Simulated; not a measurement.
Neutral copernicium inside a hard spherical wall (all orbitals vanish at R), configuration held at [Rn] 5f14 6d10 7s2 and not refilled when levels cross. All-electron calculation, scalar-relativistic Kohn-Sham, LDA (Slater exchange, VWN5 correlation), spin-polarised, spherical densities, point nucleus. Program: a radial shooting solver on a logarithmic mesh with Libxc functionals. Eigenvalues in eV for spin up, with the zero of energy where the potential of the charges vanishes at infinity; a dash marks a level that is unbound or too diffuse for the functional's potential to be trusted. A positive occupied level is held by the wall or, in an anion where self-interaction has pushed it up, behind a barrier. The pressure on the wall is -dE/dV.

R (bohr)  E (hartree)  kinetic (hartree)    e(5f)    e(6p)   e(7s)   e(6d)  e(7p, empty)  e(7d, empty)  pressure (GPa)
free      -47047.2374          63505.748  -72.538  -61.381  -9.726  -8.261        -0.937             -               0
15        -47047.2374          63505.749  -72.538  -61.381  -9.726  -8.261        -0.931         1.623        < 0.0001
12        -47047.2374          63505.749  -72.538  -61.381  -9.726  -8.261        -0.906         2.328        < 0.0001
8         -47047.2369          63505.755  -72.509  -61.353  -9.702  -8.235        -0.547         4.965          0.0276
6         -47047.2251          63505.873  -72.101  -60.959  -9.355  -7.880         0.827         9.767            1.32
4         -47046.8794          63508.118  -67.175  -56.404  -4.643  -3.699        10.566        30.537            91.9
3.5       -47046.3583          63510.931  -62.634  -52.371   0.349   0.239        19.357        45.758             308
3         -47044.9637          63517.749  -54.171  -45.088  11.141   7.980        37.228        73.443            1160
2         -47026.2735          63597.835   -2.685    1.037  109.34  66.683        178.00        254.68           31400
1.5       -46960.2678          63850.080   86.596   106.68  354.72  205.99        484.57        606.01          287000

Cost: 10 timed runs behind this took 0.37 to 0.52 s of wall time each (median 0.42 s), on one thread (processor not recorded).
